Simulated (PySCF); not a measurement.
Al(F)3(MeCN) (C2H3AlF3N), SMILES CC#N.[F][Al]([F])[F] (of its parts, which are bonded in the computed structure), neutral, multiplicity 1. Atoms are numbered in the order given.

```xyz
10

Al     0.0000     0.0000    -1.0876
F     -1.5884     0.4483    -1.3916
F      0.4059    -1.5997    -1.3916
F      1.1825     1.1514    -1.3916
C      0.0000     0.0000     3.5244
C      0.0000     0.0000     2.0773
N      0.0000     0.0000     0.9144
H      0.3282    -0.9896     3.9000
H     -1.0211     0.2105     3.9000
H      0.6929     0.7791     3.9000
```
Charge 0, spin multiplicity 1.

Geometry optimised at PBE-D3(BJ)/def2-SVP. The structure was generated by enumeration; whether it is a known compound was not checked.

All values below come from PBE-D3(BJ)/def2-SVP (PySCF 2.14.0).

Frequencies are harmonic and unscaled.

Modes within 1.5 cm⁻¹ of each other (mostly degenerate sets) share a row, with their intensities summed.

Computed vibrational spectrum:
```tsv
mode	ν (cm⁻¹)	IR (km/mol)	moving atoms (share of kinetic energy)
1	6	0.0	H 98 %
2–3	55	2.6	F 55 %, C 20 %, N 14 %, H 10 %
4–5	180	0.8	F 50 %, N 30 %, C 15 %
6	227	41.0	F 49 %, C 31 %, N 15 %
7–8	259	50.9	F 66 %, Al 19 %
9	385	171.5	Al 68 %, F 14 %, C 12 %
10–11	410	4.5	C 45 %, N 36 %, H 17 %
12	671	52.5	F 91 %, Al 9 %
13–14	905	251.8	Al 53 %, F 47 %
15	980	5.7	C 51 %, N 30 %, H 18 %
16–17	992	18.5	H 64 %, C 35 %
18	1327	6.8	H 75 %, C 24 %
19–20	1375	32.7	H 97 %
21	2373	83.4	C 60 %, N 39 %
22	2988	4.9	H 97 %
23–24	3091	14.9	H 90 %, C 10 %
```
